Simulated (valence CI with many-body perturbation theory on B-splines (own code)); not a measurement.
**A CI+MBPT run for No XCVI**

Computed by valence CI with perturbative core correlation (CI+MBPT): five valence electrons over a frozen Dirac-Fock core [He], radial functions for each j: 11 s, 11 p, 10 d, 8 f, 5 g, 2 h, with the one-electron correlation potential Σ1 (screened to all orders), the two-electron term Σ2, the three-electron term Σ3, Breit, model QED; selected single and double excitations, second order for the rest, scaled by the run's own slope (own B-spline code, finite nucleus).

Command, and the settings that its task file holds:

```sh
python run_cv.py task.json out
```

```
atom No  Z=102  mass_number=259  rms_radius_fm=5.8989
core [He]
valence 2s2 2p3
avg = 1
basis = M
breit = 1
cap = 32000
capref = 2000
cscale = 1
de = 0.0
dress = 0
eps = 2e-08
extrap = 1
h = 0.27
hh = 1
l2 = 3
lcore = 6
maxit = 60
n2 = 5
natural = 1
nlev = 150
nno = [5, 5, 5, 4, 2, 1]
nroot = 36
nsp = [6, 6, 5, 4, 3, 1]
pt2 = 1
qed = 1
rpa = 1
s1 = 1
s2 = 1
s3 = 1
screen = 1
tol = 2e-05
whole = 1
```

It took 120 s on 1 thread of Arm Neoverse V1, with other jobs on the host.

Log. The first blocks belong to the next ion, which gives the ionisation energy. Fields: 2J, parity (1 odd), roots, reference size, generating configurations, candidates as configurations/state functions, variational space P, stored matrix elements, Davidson steps; e2 is the range of second-order energies in hartree. The first line gives the box (bohr), its intervals, the orbitals and the steps of their self-consistent field. Window is the range of levels sought, series limit the energy at which the first omitted orbital would enter, core excitation an estimate of the first excitation out of the core, left out the lowest levels not solved, and shifts from estimates the range by which levels moved from their first estimate, all in cm⁻¹.

```
rmax 1.6 intervals 54 orbitals 83 references ['2s2 2p3', '2s 2p4', '2p5'] scf 2 t 0.5
2J=0 par=0 roots 2 ref 28 generators 3 cand 5650/7803 P 2306/3199 nnz 1.4e+06 it 4
2J=0 par=0 roots 2 ref 28 generators 3 cand 3370/4632 P 3222/4610 nnz 2.7e+06 it 4
   second order: generators 4 cand 2454/3221 e2 -0.00001 -0.00000
reference levels 1264, estimated 762, window 245077013 1/cm; series limit 245077013, core excitation 988650024
2J=3 par=1 roots 32 ref 159 generators 22 cand 81600/583780 P 2044/7267 nnz 5.1e+06 it 5
2J=3 par=1 roots 32 ref 159 generators 25 cand 85400/626056 P 6947/31997 nnz 4.5e+07 it 8
   second order: generators 38 cand 101615/842959 e2 -0.04515 -0.00846
2J=5 par=1 roots 23 ref 151 generators 19 cand 83299/744102 P 1898/7256 nnz 6.3e+06 it 5
2J=5 par=1 roots 23 ref 151 generators 21 cand 85647/777478 P 6458/31999 nnz 4.8e+07 it 7
   second order: generators 35 cand 109699/1166094 e2 -0.03623 -0.01292
2J=1 par=1 roots 24 ref 101 generators 21 cand 69949/315552 P 2663/7183 nnz 4.1e+06 it 7
2J=1 par=1 roots 24 ref 101 generators 23 cand 72091/333388 P 9537/31996 nnz 3.8e+07 it 7
   second order: generators 36 cand 85352/417551 e2 -0.02216 -0.00525
2J=5 par=0 roots 25 ref 157 generators 20 cand 84528/732083 P 2050/7272 nnz 5.8e+06 it 7
2J=5 par=0 roots 25 ref 157 generators 23 cand 91815/822276 P 6744/31996 nnz 4.8e+07 it 8
   second order: generators 36 cand 100146/1020593 e2 -0.03540 -0.01280
2J=1 par=0 roots 25 ref 102 generators 20 cand 67277/304370 P 2743/7197 nnz 4.2e+06 it 5
2J=1 par=0 roots 25 ref 102 generators 22 cand 72682/340071 P 9708/31999 nnz 3.8e+07 it 8
   second order: generators 36 cand 80726/385028 e2 -0.02183 -0.00463
2J=3 par=0 roots 31 ref 157 generators 20 cand 81557/583660 P 1986/7265 nnz 5.7e+06 it 7
2J=3 par=0 roots 31 ref 157 generators 23 cand 88806/656633 P 6873/31999 nnz 4.6e+07 it 9
   second order: generators 36 cand 96922/785365 e2 -0.04134 -0.01259
2J=7 par=1 roots 11 ref 113 generators 11 cand 64543/642033 P 1992/7201 nnz 5.3e+06 it 5
2J=7 par=1 roots 11 ref 113 generators 14 cand 69819/760006 P 6223/32000 nnz 4.8e+07 it 5
   second order: generators 23 cand 85770/1068901 e2 -0.02131 -0.00970
2J=7 par=0 roots 10 ref 110 generators 9 cand 58696/593085 P 1973/7208 nnz 5.1e+06 it 5
2J=7 par=0 roots 10 ref 110 generators 12 cand 66641/697758 P 6046/31999 nnz 5e+07 it 5
   second order: generators 20 cand 77840/932046 e2 -0.01841 -0.00879
2J=9 par=0 roots 5 ref 67 generators 5 cand 30938/296661 P 1783/6398 nnz 3.5e+06 it 5
2J=9 par=0 roots 5 ref 67 generators 5 cand 30226/294320 P 5456/31999 nnz 5.9e+07 it 5
   second order: generators 11 cand 44050/551113 e2 -0.00552 -0.00232
2J=9 par=1 roots 3 ref 65 generators 3 cand 23059/236733 P 1621/6400 nnz 3.6e+06 it 5
2J=9 par=1 roots 3 ref 65 generators 6 cand 38856/454411 P 4935/31996 nnz 7.2e+07 it 5
   second order: generators 8 cand 41326/524949 e2 -0.00263 -0.00096
2J=11 par=1 roots 2 ref 33 generators 2 cand 14738/143680 P 1497/6390 nnz 3.5e+06 it 5
2J=11 par=1 roots 2 ref 33 generators 3 cand 22622/240996 P 4383/31997 nnz 1e+08 it 5
   second order: generators 5 cand 26341/317478 e2 -0.00041 -0.00014
2J=11 par=0 roots 1 ref 27 generators 1 cand 9312/108260 P 1349/6394 nnz 4.7e+06 it 5
2J=11 par=0 roots 1 ref 27 generators 2 cand 12777/144634 P 3736/28512 nnz 1.2e+08 it 5
   second order: generators 2 cand 10390/122516 e2 -0.00010 -0.00010
left out: unestimated 258443538, estimated 257637907, shifts from estimates -37368 to 163
operators 0.2
```

The Davidson iterations converged.

The last digits are not significant, and no measured levels were compared; by estimate large intervals hold to a few tenths of a per cent, small ones and those within an open d or f shell to about a per cent. Among the levels kept, up to 7100 cm⁻¹ of a level comes from second order outside the variational space, and about a tenth of that is noise between levels of different J, which matters for small intervals.

- Valence energy: -7334.423 hartree
- Ionisation energy: 33196 eV (NIST: 33200 ± 400 eV (theoretical))
- Reference configurations for the orbitals: 2s2 2p3, 2s 2p4, 2p5
- Radial orbitals: 83
- Box radius: 1.556 bohr
- Largest variational space: 32000
- Lowest levels: (2s^2 2p1/2^2 2p3/2) J=3/2 0, (2s^2 2p1/2 2p3/2^2) J=3/2 6676, (2s^2 2p1/2 2p3/2^2) J=5/2 6693, (2s^2 2p1/2 2p3/2^2) J=1/2 6789, (2s 2p1/2^2 2p3/2^2) J=5/2 7265, (2s 2p1/2^2 2p3/2^2) J=1/2 7438, (2s 2p1/2^2 2p3/2^2) J=3/2 7440, (2s^2 2p3/2^3) J=3/2 13500, (2s 2p1/2 2p3/2^3) J=3/2 [a] 14001, (2s 2p1/2 2p3/2^3) J=5/2 14042, (2s 2p1/2 2p3/2^3) J=1/2 14167, (2s 2p1/2 2p3/2^3) J=3/2 [b] 14167, (2p1/2^2 2p3/2^3) J=3/2 14819, (2s^2 2p1/2^2 3s) J=1/2 16281 eV

Levels are named by their leading jj configuration (3d3/2^4 stands for four electrons in 3d with j = 3/2), which in mixed levels can hold well under half, so a name can repeat and another be missing. Letters in brackets count levels of one name in rising energy.
